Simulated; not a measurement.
Values are calculated unless marked as measured or tabulated.
Task: All-electron atom: Po II in [Hg] 6p3. Code: a radial shooting solver on a logarithmic mesh with Libxc functionals. Model: scalar-relativistic Kohn-Sham, r2SCAN, spin-polarised, spherical densities, finite nucleus; open shells are filled with parallel spins first (spin-orbit coupling, left out, can overturn this in heavy ions); meta-GGA in the generalised Kohn-Sham scheme; Fermi nuclear charge, rms radius 5.5628 fm. Some entries of the table are withheld. Estimate them.

| orbital | occ. | eigenvalue (hartree) | <r> (bohr) |
|---|---|---|---|
| 1s up | 1 | -3429.876 | 0.01554 |
| 1s down | 1 | -3429.873 | 0.01554 |
| 2s up | 1 | -620.4628 | 0.06538 |
| 2s down | 1 | -620.4627 | 0.06538 |
| 2p up | 3 | -529.3597 | 0.05968 |
| 2p down | 3 | -529.3582 | 0.05968 |
| 3s up | 1 | -151.2828 | 0.1686 |
| 3s down | 1 | -151.2819 | 0.1686 |
| 3p up | 3 | -125.2384 | 0.1710 |
| 3p down | 3 | -125.2371 | 0.1710 |
| 3d up | 5 | -99.39058 | 0.1552 |
| 3d down | 5 | -99.38932 | 0.1552 |
| 4s up | 1 | -35.69607 | 0.3700 |
| 4s down | 1 | -35.69352 | 0.3700 |
| 4p up | 3 | -27.12915 | 0.3950 |
| 4p down | 3 | -27.12657 | 0.3950 |
| 4d up | 5 | -17.40147 | 0.4141 |
| 4d down | 5 | -17.39850 | 0.4141 |
| 5s up | 1 | -6.74394 | 0.8117 |
| 4f up | 7 | -6.74323 | 0.4291 |
| 4f down | 7 | -6.73977 | 0.4291 |
| 5s down | 1 | -6.73591 | 0.8123 |
| 5p up | 3 | (1) | 0.9221 |
| 5p down | 3 | (2) | 0.9222 |
| 5d up | 5 | -1.56650 | 1.178 |
| 5d down | 5 | -1.55424 | 1.165 |
| 6s up | 1 | (3) | (4) |
| 6s down | 1 | (5) | (6) |
| 6p up | 3 | -0.52272 | 2.589 |
| 6p down | 0 | -0.39882 | 2.546 |

Result: 
(1) 5p up eigenvalue (hartree): -4.30761
(2) 5p down eigenvalue (hartree): -4.30276
(3) 6s up eigenvalue (hartree): -0.97234
(4) 6s up <r> (bohr): 2.046
(5) 6s down eigenvalue (hartree): -0.87455
(6) 6s down <r> (bohr): 1.989

The calculation behind this took 0.25 s on one thread (processor not recorded).
